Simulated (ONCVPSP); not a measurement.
**curium (Cm): ONCV pseudisation with PBE, scalar-relativistic reference atom.**

Cm (Z = 96), optimised norm-conserving Vanderbilt (ONCV), made with ONCVPSP 4.0.1 (PBE, scalar-relativistic). Core [Xe] 4f14 5d10 5f7, reference 6s2 6p6 6d1 7s1.75 (charge +0.25). Waves: 6s+7s: rc 2.10 bohr, ncon 4, nbas 6, qcut 6.5 1/bohr, 2 projectors; 6p: rc 1.85 bohr, ncon 4, nbas 9, qcut 4.4 1/bohr, 2 projectors, debl 1.9 Ha; 6d: rc 3.50 bohr, ncon 3, nbas 8, qcut 4.1 1/bohr, 2 projectors, debl 3.6 Ha. Local part: polynomial inside 1.35 bohr (lpopt 5, dvloc0 0 Ha). Core correction: Teter function, fcfact 2.75, rcfact 1.15.

All-electron outer shells of the reference configuration (PBE, scalar-relativistic, ld1.x):

```csv
shell,level (eV),outermost node (bohr),outermost maximum (bohr)
6s,-57.54,0.72,1.23
6p,-27.44,0.82,1.49
5f,-8.29,0.40,0.91
7s,-5.80,1.60,3.19
6d,-3.36,0.98,2.22
```

Q: Is a potential produced?

A: No. ONCVPSP 4.0.1 stopped with "test_data: must have ncon+3 <= nbas <= ncon+5, l= 0": the input breaks a rule of the program on the basis size: nbas must lie between ncon + 3 and ncon + 5.

Timing: the ONCVPSP run behind this lasted 0.01 s of wall time on one thread (processor not recorded).
